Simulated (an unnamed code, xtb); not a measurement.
One start relaxed at several levels (xtb for GFN2-xTB, else the unnamed code in def2-TZVP; the unnamed code runs restricted): AlBr3 (intended: SMILES [Br][Al]([Br])[Br]), all coordinates scaled by 0.88.

```xyz
4

Al     0.0013    -0.0005     0.0011
Br     1.1765    -1.4126     0.7260
Br    -1.9412    -0.3196    -0.1669
Br     0.7635     1.7328    -0.5603
```
Charge 0, spin multiplicity 1.

Bonds are judged by distance (1.2 times the sum of covalent radii, 1.32 for bridging hydrogen, 1.5 where pieces are held stiffly; atoms across a flat four-ring of two O, N, S or halogen bridges, and doubly bridged s-block atoms, are not joined).

```tsv
level	first stationary point	lowering from it (kcal/mol)	final structure	point group	Al–Br bonds (Å)	lowest mode (cm⁻¹)	rough cost (core-s, shared machine)
GFN2-xTB	minimum	0.0	same bonds	D3h	2.245	74	-
B3LYP (VWN5)-D3(BJ)	minimum	0.0	same bonds	D3h	2.239	90	300
```
